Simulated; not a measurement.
Basis sets compared for cis-Ni(CN)2(CO)2 (NiC4N2O2). The state is a singlet with charge 0. Geometry B3LYP-D4/def2-SVP. The program on 4 threads of Intel Xeon 6975P-C on a shared host; times are rough, and most runs start from earlier orbitals.

```tsv
atom	x (Å)	y (Å)	z (Å)
C1	-0.1347	1.2590	1.2445
C2	1.6923	-0.2999	0.4453
C3	0.2316	-1.3709	-1.3166
C4	-1.8283	0.3879	-0.4159
N5	-0.2670	2.0908	2.0478
N6	2.8036	-0.5292	0.7045
Ni7	-0.0683	-0.0420	-0.0742
O8	0.4735	-2.1892	-2.0556
O9	-2.9026	0.6936	-0.5798
```

The restricted singlet is unstable towards broken spin symmetry in Hartree–Fock (as tested in another run); at PBE-D4/def2-SVP, PBE-D4/def2-TZVP, PBE0-D4/def2-SVP, PBE0-D4/def2-TZVP this wasn't settled. No other spin state of charge 0 was run. Another isomer (singlet) lies 0.22 eV lower at PBE0-D4/def2-TZVP; other spin states weren't run for this one.

Binding counts from free atoms (C triplet, N quartet, Ni triplet, O triplet) in the same basis, without a counterpoise term.

| level | functions | energy (Eh) | HOMO (eV) | LUMO (eV) | binding per atom (eV) | wall time |
| --- | --- | --- | --- | --- | --- | --- |
| PBE-D4/def2-SVP | 143 | -1919.5209 | -7.45 | -4.48 | 5.94 | 0.85 s |
| PBE0-D4/def2-SVP | 143 | -1919.4600 | -8.96 | -3.74 | 5.45 | 1.4 s |

(1) Estimate the rows for PBE-D4/def2-TZVP (with forces), PBE0-D4/def2-TZVP.

Results:

(1) 
```
                         level  functions  energy (Eh)  HOMO (eV)  LUMO (eV)  binding per atom (eV)  wall time
PBE-D4/def2-TZVP (with forces)        293   -1920.2209      -7.74      -4.67                   5.79      2.5 s
             PBE0-D4/def2-TZVP        293   -1920.1539      -9.10      -3.88                   5.35      4.8 s
```
